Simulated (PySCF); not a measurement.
AlCl, triplet, at a GFN2-xTB geometry (such geometries of metal compounds can be far from the true shape) (the spin is typed, not shown lowest); PBE0/def2-TZVP, IEF-PCM(tetrahydrofuran) (PySCF).

PySCF was given this input:
```python
from pyscf import gto, scf, dft, solvent

mol = gto.Mole()
mol.atom = '''
    Al   -0.00000000   -0.00000000   -1.17194425
    Cl    0.00000000    0.00000000    0.89619266
'''
mol.basis = 'def2-tzvp'
mol.spin = 2
mol.verbose = 4
mol.build()

mf = dft.UKS(mol)
mf.xc = 'pbe0'
mf = mf.PCM()
mf.with_solvent.method = 'IEF-PCM'
mf.with_solvent.eps = 7.4257
mf.kernel()
```

The log (banner, timings and long lists left out):

```
PySCF version 2.14.0

[INPUT] verbose = 4
[INPUT] num. atoms = 2
[INPUT] num. electrons = 30
[INPUT] charge = 0
[INPUT] spin (= nelec alpha-beta = 2S) = 2
[INPUT] symmetry False subgroup None
[INPUT] Mole.unit = angstrom
[INPUT] Symbol           X                Y                Z      unit          X                Y                Z       unit  Magmom
[INPUT]  1 Al     0.000000000000   0.000000000000  -1.171944250000 AA    0.000000000000   0.000000000000  -2.214653665759 Bohr   0.0
[INPUT]  2 Cl     0.000000000000   0.000000000000   0.896192660000 AA    0.000000000000   0.000000000000   1.693558682245 Bohr   0.0

nuclear repulsion = 56.5475926897509
number of shells = 26
number of NR pGTOs = 126
number of NR cGTOs = 74
basis = def2-tzvp
ecp = {}

******** <class 'pyscf.solvent._attach_solvent.PCMUKS'> ********
method = PCMUKS
initial guess = minao
damping factor = 0
level_shift factor = 0
DIIS = <class 'pyscf.scf.diis.CDIIS'>
diis_start_cycle = 1
diis_space = 8
diis_damp = 0
SCF conv_tol = 1e-09
SCF conv_tol_grad = None
SCF max_cycles = 50
direct_scf = True
direct_scf_tol = 1e-13
number electrons alpha = 16  beta = 14
XC library pyscf.dft.libxc version 7.1.2
    S. Lehtola, C. Steigemann, M. J. T. Oliveira, and M. A. L. Marques,  SoftwareX 7, 1–5 (2018)
XC functionals = pbe0
    C. Adamo and V. Barone,  J. Chem. Phys. 110, 6158 (1999)
    M. Ernzerhof and G. E. Scuseria,  J. Chem. Phys. 110, 5029 (1999)
radial grids:
    Treutler-Ahlrichs [JCP 102, 346 (1995); DOI:10.1063/1.469408] (M4) radial grids

becke partition: Becke, JCP 88, 2547 (1988); DOI:10.1063/1.454033
pruning grids: <function nwchem_prune>
grids dens level: 3
symmetrized grids: False
atomic radii adjust function: <function treutler_atomic_radii_adjust>
small_rho_cutoff = 0
******** <class 'pyscf.solvent.pcm.PCM'> (In testing) ********

WARN: PCM is an experimental feature. It is still in testing.
Features and APIs may be changed in the future.

lebedev_order = 29 (302 grids per sphere)
eps = 7.4257
frozen = False
Set gradient conv threshold to 3.16228e-05
tot grids = 38064
PCM E_diel = -0.000355563347225641
Solvent Energy = -0.000355563347225641
init E= -702.457449580524

PCM E_diel = -0.0122960499604658
Solvent Energy = -0.0122960499604658
cycle= 1 E= -702.312693586087  delta_E= 0.145  |g|= 0.182  |ddm|= 1.24

PCM E_diel = -0.00377213651898308
Solvent Energy = -0.00377213651898308
cycle= 2 E= -702.317237087409  delta_E= -0.00454  |g|= 0.202  |ddm|= 0.499

PCM E_diel = -0.00653318495854371
Solvent Energy = -0.00653318495854371
cycle= 3 E= -702.338067546588  delta_E= -0.0208  |g|= 0.0198  |ddm|= 0.197

PCM E_diel = -0.00650444954078429
Solvent Energy = -0.00650444954078429
cycle= 4 E= -702.338290446045  delta_E= -0.000223  |g|= 0.005  |ddm|= 0.0262

PCM E_diel = -0.00656794376553547
Solvent Energy = -0.00656794376553547
cycle= 5 E= -702.338326927262  delta_E= -3.65e-05  |g|= 0.00204  |ddm|= 0.0143

PCM E_diel = -0.00652447061473859
Solvent Energy = -0.00652447061473859
cycle= 6 E= -702.338330973511  delta_E= -4.05e-06  |g|= 0.000543  |ddm|= 0.00418

PCM E_diel = -0.00653092558835788
Solvent Energy = -0.00653092558835788
cycle= 7 E= -702.338331242043  delta_E= -2.69e-07  |g|= 0.00019  |ddm|= 0.000928

PCM E_diel = -0.00653032260115324
Solvent Energy = -0.00653032260115324
cycle= 8 E= -702.338331276796  delta_E= -3.48e-08  |g|= 3.99e-05  |ddm|= 0.000379

PCM E_diel = -0.00653037740176195
Solvent Energy = -0.00653037740176195
cycle= 9 E= -702.338331278508  delta_E= -1.71e-09  |g|= 5.76e-06  |ddm|= 8.98e-05

PCM E_diel = -0.00653039211154669
Solvent Energy = -0.00653039211154669
cycle= 10 E= -702.338331278567  delta_E= -5.98e-11  |g|= 1.27e-06  |ddm|= 1.63e-05

PCM E_diel = -0.00653041839023037
Solvent Energy = -0.00653041839023037
Extra cycle  E= -702.338331278569  delta_E= -1.82e-12  |g|= 6.12e-07  |ddm|= 3.34e-06
converged SCF energy = -702.338331278569  <S^2> = 2.001386  2S+1 = 3.0009238
```
